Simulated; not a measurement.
Results of a calculation; reference values are marked as such.
Polarisability of the chromium ion Cr+, [Ar] 3d5, at imaginary frequency. Code: a radial shooting solver on a logarithmic mesh with Libxc functionals. Model: non-relativistic Kohn-Sham, LDA (Slater exchange, Perdew-Wang correlation), spin-unpolarised, spherical densities, point nucleus. Response by self-consistent Sternheimer equations with the Hartree and adiabatic LDA kernel.

w (hartree),alpha1(iw) (bohr^3)
0.00266,16.46
0.0143,16.39
0.0360,15.97
0.0697,14.83
0.118,12.78
0.186,10.27
0.280,7.946
0.413,6.028
0.605,4.457
0.892,3.156
1.35,2.086
2.12,1.229
3.59,0.5974
6.94,0.2133
17.5,0.04492

Static values: alpha1 = 16.47 bohr^3 (2.440 angstrom^3; uncoupled 21.27). C6 = 62.86, triple-dipole C9 = 650.6 atomic units. One-pole (London) frequency 4 C6 / (3 alpha1^2) = 0.309 hartree, against 0.375 for minus the highest occupied eigenvalue. The dipole shielding factor is 0.959, as the force sum rule N/Z = 0.958 demands.

Timing: the run behind this took 0.34 s (wall time) on one thread (processor not recorded).
